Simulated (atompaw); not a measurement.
Pseudopotential generation for Bk (Z = 97): PAW (atompaw), PBE, scalar-relativistic.

atompaw 4.2.0.5 input, output lines left out:

```
Bk 97
GGA-PBE scalarrelativistic loggrid 2001 logderivrange -6 5 276
7 7 6 5 0 0
7 1 0
6 2 1
5 3 8
0 0 0
c
c
c
c
c
v
v
c
c
c
c
v
v
c
c
c
v
c
c
2
3.00 3.00 2.75 1.75
n
n
y
3.6
n
custom polynom gramschmidtortho besselshape
3 0.5 vpsmatchnc
2.45
3.00
2.40
3.00
3.00
3.00
```

All-electron outer shells of the reference configuration (PBE, scalar-relativistic, ld1.x):

```json
{"shell": "5d", "level (eV)": "-126.38", "outermost node (bohr)": "0.39", "outermost maximum (bohr)": "0.71"}
{"shell": "6s", "level (eV)": "-58.08", "outermost node (bohr)": "0.70", "outermost maximum (bohr)": "1.21"}
{"shell": "6p", "level (eV)": "-26.54", "outermost node (bohr)": "0.80", "outermost maximum (bohr)": "1.46"}
{"shell": "5f", "level (eV)": "-7.57", "outermost node (bohr)": "0.39", "outermost maximum (bohr)": "0.89"}
{"shell": "7s", "level (eV)": "-4.61", "outermost node (bohr)": "1.57", "outermost maximum (bohr)": "3.20"}
{"shell": "6d", "level (eV)": "-1.91", "outermost node (bohr)": "0.96", "outermost maximum (bohr)": "2.23"}
{"shell": "7p", "level (eV)": "-1.11", "outermost node (bohr)": "2.03", "outermost maximum (bohr)": "4.77"}
```

(1) Does the generator finish with these settings?

Answers

(1) No. atompaw 4.2.0.5 stopped with "atompaw: The overlap operator has at least one negative eigenvalue!": the overlap operator built from these waves and projectors is not positive definite.

The atompaw run behind this lasted 9.4 s of wall time on one thread (processor not recorded).
